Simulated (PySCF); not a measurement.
Structure problem from calculated spectra and properties.

Formula: C3H14FNOSi3.

| Quantity | Value |
| --- | --- |
| Rotational structure | rotational constants A, B, C: 2.112, 0.389, 0.376 GHz [GFN2-xTB] |
| NMR, other nuclei | isotropic shieldings of nuclei other than C and H, by class: 252 (1 N), 274 (1 O), 484 (1 F), 347 (1 Si), 380 (1 Si), 412 (1 Si) ppm [GIAO PBE0/pcSseg-1] |
| 13C NMR | chemical shifts (computed TMS as zero) by class: 80.9 (1 C), -0.4 (2 C) ppm [GIAO PBE0/pcSseg-1] |
| 1H NMR | chemical shifts (computed TMS as zero) by class: 5.17 (2 H), 4.73 (2 H), 4.70 (3 H), 0.32 (6 H), -0.27 (1 H) ppm [GIAO PBE0/pcSseg-1] |
| Dipole | 1.66 D [PBE0/pcSseg-1] |

Gas-phase values; electronic properties from PySCF, density fitting. Levels stand in brackets. Isolated species at its GFN2-xTB geometry (one conformer only). NMR values are class means; diastereotopic atoms form classes of their own.

Question: Propose a structure and show how it fits.

Answer: Numbering: `[CH3:1][Si:2]([CH3:3])([CH2:4][F:5])[O:6][SiH2:7][NH:8][SiH3:9]`. Its formula, C3H14FNOSi3, gives 0 degrees of unsaturation, so no ring and no π bond. 3 carbons fall into 2 classes; from least to most shielded: sp3 C–F carbon [C4] (80.9 ppm), Si-methyl carbon [C1/C3] (-0.4 ppm, 2 C). Hydrogen classes from least to most shielded: 2 H on an oxygen-bound silicon, Si7 (5.17 ppm), 2 H on an sp3 C–F carbon, C4 (4.73 ppm), 3 H on an SiH3 silicon, Si9 (4.70 ppm), 6 H on 2 Si-methyl carbons, C1/C3 (0.32 ppm), 1 H on a nitrogen bridging silicon atoms, N8 (-0.27 ppm). The other shieldings belong to: 252 ppm, nitrogen bridging silicon atoms [N8]; 274 ppm, siloxane oxygen [O6]; 484 ppm, alkyl fluorine [F5]; 347 ppm, oxygen-bound silicon [Si2]; 380 ppm, oxygen-bound silicon [Si7]; 412 ppm, SiH3 silicon [Si9]. The optimised geometry has point group C1 and is an asymmetric top. Structure: `C[Si](C)(CF)O[SiH2]N[SiH3]`. The assignments are read from this structure; whether some other isomer fits the data as well wasn't checked.

Shape of the structure used: `[CH3:1][Si:2]([CH3:3])([CH2:4][F:5])[O:6][SiH2:7][NH:8][SiH3:9]`: C1–Si2–C4–F5 61°, C1–Si2–O6–Si7 -58°, Si2–O6–Si7–N8 -45°, O6–Si7–N8–Si9 178°.

The PBE0/pcSseg-1 NMR shielding run behind this (23 atoms in its input) took 54 s (wall time) on one thread (processor not recorded).
